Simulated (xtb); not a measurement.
HfO (SMILES [O]=[Hf]), singlet, at a GFN2-xTB geometry (such geometries of metal compounds can be far from the true shape). It isn't relaxed again with GFN0-xTB and is no minimum of that method, so the zero-point energy below is only a rough harmonic value.

Here is a job for xtb.
```
$ xtb mol.xyz --gfn 0 --hess --json

# file mol.xyz
2

Hf    -0.00000000    -0.00000000    -0.17306172
O      0.00000000     0.00000000     1.55755544
```

Question: What does this run give for the zero-point energy, HOMO-LUMO gap?

Answer: 
```
Quantity                  Value
-----------------  ------------
zero-point energy  1.0 kcal/mol
HOMO-LUMO gap           0.48 eV
```
